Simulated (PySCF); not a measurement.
Finite-field polarisability of Ge⁺ (germanium, charge +1)

[Ar] 3d10 4s2 4p1, 2P determinant. Computed with PySCF 2.14 in aug-cc-pVTZ-DK (7s6p4d2f, 59 functions), with the spin-free X2C one-electron Hamiltonian (Gaussian nucleus). Frozen: [Ar] 3d10. Energy changes in a uniform field (μhartree):

| axis | F (au) | HF | MP2 | CCSD | CCSD(T) |
| --- | --- | --- | --- | --- | --- |
| x | 0.0033 | -102.352 | -100.626 | -99.585 | -99.571 |
| x | 0.0066 | -409.500 | -402.602 | -398.435 | -398.380 |
| y | 0.003 | -98.410 | -96.913 | -96.163 | -96.173 |
| y | 0.006 | -393.994 | -388.007 | -385.000 | -385.039 |

By symmetry the remaining axis equals x.

Question: Derive α along x at CCSD(T) from the two fields.

Answer: With ΔE = −αF²/2 − γF⁴/24, α = −(16 ΔE(F) − ΔE(2F))/(6F²) = 18.29 bohr³.

Question: And the mean polarisability at each level?

Answer: The components xx, yy, zz at CCSD(T) are 18.29, 21.37, 18.29, the third axis being equal by symmetry to one of the two computed. Means: HF 19.82, MP2 19.50, CCSD 19.31, CCSD(T) 19.31 bohr³.
